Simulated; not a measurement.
Consider the atomization: `C[Si](C)(N)Cl` → 2 C• + Cl• + 8 H• + N• + Si•.

Isolated molecules relaxed with PBE0-D4/def2-TZVP; ΔE leaves out vibrations. CCSD(T)/CBS is the MP2 limit (def2-TZVPP, def2-QZVPP) plus CCSD(T) − MP2 in def2-TZVPP, frozen cores. This one scheme is used for every species, atoms too. For atomizations the MP2-based limit and the directly extrapolated one differ by several kJ/mol either way, and by 10 to 25 for some Ge, Se and Sn compounds, so smaller differences from it don't rank the levels. Functionals use def2-TZVPP. B3LYP here is the variant with VWN-RPA as its local correlation; programs differ in this. HSE06 is defined as in plane-wave codes. Open shells (•) are unrestricted, without spin–orbit coupling. Spin–orbit coupling would lower the free atoms: a little for C, Cl, Si. One conformer a species, not always the lowest.

| level | ΔE (eV) | difference from CCSD(T)/CBS |
| --- | --- | --- |
| LDA (SPW92) | 56.23 | 6.24 |
| PBE-D4 | 50.53 | 0.54 |
| revPBE-D4 | 49.51 | -0.48 |
| BLYP-D4 | 49.65 | -0.34 |
| r2SCAN-D4 | 50.00 | 0.01 |
| B97M-V | 50.15 | 0.16 |
| PBE0-D4 | 50.00 | 0.01 |
| B3LYP-D4 | 49.95 | -0.04 |
| r2SCANh-D4 | 49.79 | -0.20 |
| r2SCAN0-D4 | 49.51 | -0.48 |
| HSE06-D4 | 50.03 | 0.04 |
| BHLYP-D4 | 48.92 | -1.07 |
| CAM-B3LYP-D4 | 50.14 | 0.15 |
| ωB97X-V | 50.14 | 0.15 |
| ωB97M-V | 50.20 | 0.21 |
| B2PLYP | 49.38 | -0.61 |
| PBE-QIDH | 49.68 | -0.31 |
| PBE | 50.22 | 0.23 |
| revPBE | 48.60 | -1.39 |
| BLYP | 48.98 | -1.01 |
| r2SCAN | 49.92 | -0.07 |
| PBE0 | 49.73 | -0.26 |
| r2SCANh | 49.71 | -0.28 |
| r2SCAN0 | 49.42 | -0.57 |
| HSE06 | 49.78 | -0.21 |
| BHLYP | 48.53 | -1.46 |
| CAM-B3LYP | 49.87 | -0.12 |
| LC-ωPBE | 49.70 | -0.29 |
| HF/def2-SVP | 37.10 | -12.89 |
| MP2/def2-SVP | 47.12 | -2.87 |
| CCSD/def2-SVP | 46.40 | -3.59 |
| HF/def2-TZVPP | 37.16 | -12.83 |
| MP2/def2-TZVPP | 49.19 | -0.80 |
| SCS-MP2/def2-TZVPP | 49.15 | -0.84 |
| CCSD/def2-TZVPP | 48.05 | -1.94 |
| CCSD(T)/def2-TZVPP | 48.67 | -1.32 |
| HF/def2-QZVPP | 37.23 | -12.76 |
| HF/CBS(def2) | 37.25 | -12.74 |
| MP2/CBS(def2) | 50.52 | 0.53 |
| CCSD/CBS(def2) | 49.38 | -0.61 |
| CCSD(T)/CBS | 49.99 | 0 |

Largest T1 diagnostic among the species: 0.012.

The D4 term adds +0.50 eV with B3LYP and +0.27 eV with PBE0; it sums over pairs of atoms, weighted by their polarisabilities, and B3LYP, whose exchange is more repulsive, gets the larger term. From BLYP to BHLYP (50 % exact exchange), in def2-TZVPP and without D4, ΔE moves by −0.44 eV: exact exchange takes away binding that semilocal exchange gives to molecules.

Wall-clock times of runs on species here (13 atoms): BLYP-D4/def2-TZVPP single point, 2.9 s; PBE0-D4/def2-TZVPP single point, 4.5 s; r2SCAN-D4/def2-TZVPP single point, 7 s; r2SCANh-D4/def2-TZVPP single point, 8 s; wB97M-V/def2-TZVPP single point, 17 s; CCSD(T)/def2-TZVPP single point, 5.5 min. They ran on 4 threads of Arm Neoverse V1. The hosts were shared, so the times are rough. The program was a development build.
